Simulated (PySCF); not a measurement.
# C₆ coefficients of unlike pairs at PBE0

Calculated with PySCF 2.14 from the dipole response of each species, C₆(A,B) = (3/π) ∫ α_A(iu) α_B(iu) du, in atomic units, from isotropic polarisabilities. For ions this is the dispersion term alone; charge-induced terms of lower order in 1/R come first.

```csv
species,configuration,basis,relativity,α (bohr³),C₆ (like pair)
Fr⁺,[Rn] (1S),aug-cc-pVDZ-X2C (9s8p6d1f),spin-free X2C,16.18,114.7
Mn³⁺,[Ar] 3d4 (5D),"x2c-QZVPPall with one added diffuse shell each of s, p, d, f, g type (12s8p6d5f3g)",spin-free X2C,1.987,4.905
Mn,[Ar] 3d5 4s2 (6S),def2-TZVPPD (6s6p4d2f1g),none,78.72,745.3
Tc⁺,[Kr] 4d5 5s1 (7S),def2-TZVPPD with the def2 core potential (28 electrons) (6s4p3d2f1g),core potential,34.35,241.1
```

Problem. Estimate C₆ for Tc⁺ with Fr⁺.

Solution. The integral gives 159.8. The combination rule 2 C_A C_B / (C_A α_B/α_A + C_B α_A/α_B) gives 154.9 and the geometric mean 166.3.

No spin-orbit coupling is included.

The other pairs:

```tsv
pair	C₆
Tc⁺, Mn	407.3
Mn, Fr⁺	250.4
Mn, Mn³⁺	37.79
Tc⁺, Mn³⁺	27.43
Mn³⁺, Fr⁺	20.41
```
